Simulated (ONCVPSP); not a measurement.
## Eu (Z = 63): ONCV pseudisation with PBE, scalar-relativistic reference atom.

```
Element                 : europium
Generator               : ONCVPSP 4.0.1
Type                    : optimised norm-conserving Vanderbilt (ONCV)
Functional              : PBE
Relativity              : scalar-relativistic
Frozen core             : [Kr]
Valence charge          : 27
Reference configuration : 4d10 4f7 5s2 5p6 6s2
Partial waves           : 5s+6s: rc 1.85 bohr, ncon 3, nbas 7, qcut 6 1/bohr, 2 projectors; 5p: rc 1.85 bohr, ncon 4, nbas 8, qcut 3.5 1/bohr, 2 projectors, debl 1.9 Ha; 4d: rc 1.00 bohr, ncon 3, nbas 7, qcut 18.2 1/bohr, 2 projectors, debl 2.3 Ha; 4f: rc 1.15 bohr, ncon 3, nbas 7, qcut 12.5 1/bohr, 1 projector
Local potential         : polynomial inside 0.65 bohr (lpopt 5, dvloc0 2 Ha)
Core correction         : Teter function fitted to the true core (icmod 2), fcfact 0.25
```

All-electron outer shells of the reference configuration (PBE, scalar-relativistic, ld1.x):

| shell | level (eV) | outermost node (bohr) | outermost maximum (bohr) |
| --- | --- | --- | --- |
| 4d | -134.83 | 0.27 | 0.57 |
| 5s | -44.66 | 0.67 | 1.23 |
| 5p | -23.77 | 0.72 | 1.41 |
| 6s | -3.62 | 1.67 | 3.60 |
| 4f | -2.72 | – | 0.60 |

Q: Does this generation succeed?

A: No. ONCVPSP 4.0.1 stopped with "sratom123: lschfb convergence ERROR n,l,iter= 4 3 4": the all-electron bound-state solver failed for one shell.

The ONCVPSP run behind this lasted 0.06 s of wall time on one thread (processor not recorded).
